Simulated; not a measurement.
Hg2+, 78 electrons, occupied as [Xe] 4f14 5d10.

All-electron calculation, scalar-relativistic Kohn-Sham, LB94 model potential, spin-unpolarised, spherical densities, finite nucleus; Fermi nuclear charge, rms radius 5.4648 fm. Program: a radial shooting solver on a logarithmic mesh with Libxc functionals.

Energy parts (hartree):
part                   energy
kinetic            22064.9957
electron-nucleus  -48878.0587
Hartree             7565.9176
(The LB94 potential has no energy functional, so no total or exchange-correlation energy is given.)

Orbitals (lengths in bohr, moments of r in powers of bohr; r(max) is where P^2 peaks):
| orbital | occ. | eigenvalue (hartree) | r(max) | <1/r> |
|---|---|---|---|---|
| 1s | 2 | -3066.128 | 0.01022 | 97.63 |
| 2s | 2 | -544.9069 | 0.05909 | 22.91 |
| 2p | 6 | -470.3984 | 0.04901 | 20.32 |
| 3s | 2 | -130.3256 | 0.1667 | 8.487 |
| 3p | 6 | -108.7815 | 0.1663 | 7.732 |
| 3d | 10 | -86.02915 | 0.1353 | 7.275 |
| 4s | 2 | -29.40050 | 0.3759 | 3.633 |
| 4p | 6 | -22.36744 | 0.3962 | 3.276 |
| 4d | 10 | -13.98613 | 0.4034 | 2.944 |
| 4f | 14 | -4.68287 | 0.3664 | 2.546 |
| 5s | 2 | -5.36998 | 0.8218 | 1.523 |
| 5p | 6 | -3.44599 | 0.9236 | 1.289 |
| 5d | 10 | -1.33916 | 1.162 | 0.9126 |
| 5f | 0 | -0.31030 | 4.105 | 0.2494 |
| 6s | 0 | -1.13692 | 2.044 | 0.5543 |
| 6p | 0 | -0.79165 | 2.531 | 0.4414 |
| 6d | 0 | -0.43883 | 3.835 | 0.3004 |

The highest occupied level is 5d at -36.440 eV. The electron density at the nucleus is 2.502e+06 e/bohr^3 (large components only).

Time and hardware: the calculation behind this took 5.5 s of wall time on one thread (processor not recorded).
